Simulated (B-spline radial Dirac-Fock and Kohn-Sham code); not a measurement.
**Conversion-electron coefficients: Hs, 19.5 keV**

Z = 108 (hassium), transition energy 19.5 keV. These are calculated numbers from a B-spline atomic structure program; the model is a Dirac-Hartree-Slater potential of the neutral atom with a Latter tail (no hole, which puts coefficients of high multipoles low close above an edge), finite nucleus with surface currents. The K shell is not open to conversion at this energy. Subshells that would emit electrons below 1 keV are left out.

The run's input, task.json:

```json
{"items": [{
  "Z": 108,
  "q": 0,
  "cfg": [[1, 0, 2], [2, 0, 2], [2, 1, 6], [3, 0, 2], [3, 1, 6], [3, 2, 10], [4, 0, 2], [4, 1, 6], [4, 2, 10], [4, 3, 14], [5, 0, 2], [5, 1, 6], [5, 2, 10], [5, 3, 14], [6, 0, 2], [6, 1, 6], [6, 2, 6], [7, 0, 2]],
  "A": 269,
  "rrms": 5.9666,
  "do": "conversion",
  "gamma": [19.5],
  "edges": {"M1": 9268.73, "M2": 8820.56, "M3": 6679.22, "M4": 5963.47, "M5": 5579.51, "N1": 2600.99, "N2": 2382.17, "N3": 1778.35, "N4": 1432.46, "N5": 1330.66, "N6": 874.4, "N7": 844.68, "O1": 650.63, "O2": 554.22, "O3": 385.82, "O4": 243.76, "O5": 219.25, "P1": 110.65, "P2": 77.63}
}]}
```

Run with: `python xray2_run.py task.json out`

| subshell | electron energy (keV) | E1 | E2 | M1 | M3 | M5 |
| --- | --- | --- | --- | --- | --- | --- |
| M1 | 10.23 | 0.218 | 494 | 509 | 5.11e+06 | 2.96e+09 |
| M2 | 10.68 | 0.414 | 15700 | 90.8 | 117000 | 3.99e+07 |
| M3 | 12.82 | 0.761 | 13500 | 1.60 | 4.58e+07 | 4.25e+11 |
| M4 | 13.54 | 0.474 | 245 | 0.283 | 465000 | 3.08e+09 |
| M5 | 13.92 | 0.567 | 94.7 | 0.128 | 1.37e+06 | 7.57e+11 |
| total |  | 3.35 | 42000 | 841 | 7.58e+07 | 1.89e+12 |

Q: For a pure M5 transition, what fraction of decays emits a photon?

A: 1/(1 + α) = 5.29e-13 with the total α = 1.89e+12; the total includes the outer subshells that are not listed.
